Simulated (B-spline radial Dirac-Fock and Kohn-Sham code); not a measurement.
Subshell photoionisation cross sections of Lr⁺ against photon energy

System: Lr⁺ in the configuration [Rn] 5f14 7s2.

Input file task.json (cfg lists n, l and occupation; rrms is the nuclear radius in fm):

```json
{"items": [{
  "Z": 103,
  "q": 1,
  "cfg": [[1, 0, 2], [2, 0, 2], [2, 1, 6], [3, 0, 2], [3, 1, 6], [3, 2, 10], [4, 0, 2], [4, 1, 6], [4, 2, 10], [4, 3, 14], [5, 0, 2], [5, 1, 6], [5, 2, 10], [5, 3, 14], [6, 0, 2], [6, 1, 6], [7, 0, 2]],
  "A": 266,
  "rrms": 5.9465,
  "do": ["binding", "quiet", "photo"],
  "hv": [27.2, 32.9, 36.6, 68.0, 96.5, 199.0, 218.0, 412.0, 423.0, 484.0, 542.0, 677.0, 1120.0, 1180.0, 1660.0, 1910.0, 13300.0, 16400.0, 20600.0, 58900.0, 74800.0, 78300.0, 119000.0]
}]}
```

Run with: `python xray_run.py task.json out`

These are calculated numbers from an atomic code on a B-spline grid; the model is Dirac-Hartree-Slater photoionisation with all multipoles and Dirac-Fock thresholds. Values are in kb per electron; a dash marks an energy below the computed threshold.

```
hν (eV)   2p1/2    3p3/2    3d3/2     5p3/2     5d5/2
    199       –        –        –         –       188
    218       –        –        –         –       122
    412       –        –        –      52.6      26.9
    423       –        –        –      50.9      27.0
    484       –        –        –      43.7      27.7
    542       –        –        –      38.6      27.8
    677       –        –        –      30.2      26.3
   1120       –        –        –      16.3      17.2
   1180       –        –        –      15.1      16.1
   1660       –        –        –      9.15      9.99
   1910       –        –        –      7.38      7.97
  13300       –     2.66     2.02     0.187    0.0844
  16400       –     1.66     1.04     0.116    0.0447
  20600       –    0.967    0.493    0.0673    0.0218
  58900   0.597   0.0596   0.0128   0.00428  0.000590
  74800   0.319   0.0300  0.00539   0.00217  0.000247
  78300   0.282   0.0263  0.00457   0.00190  0.000209
 119000  0.0915  0.00765  0.00100  0.000562  4.48e-05
```

At 119000 eV the multipoles beyond E1 give 28.9 % of 2p1/2, 35.6 % of 3p3/2, 56.2 % of 3d3/2, 35.1 % of 5p3/2, 58.3 % of 5d5/2.

Run: 10 s of CPU time on 1 thread of Intel(R) Xeon(R) Platinum 8259CL CPU @ 2.50GHz (shared host), peak memory 0.52 GiB.
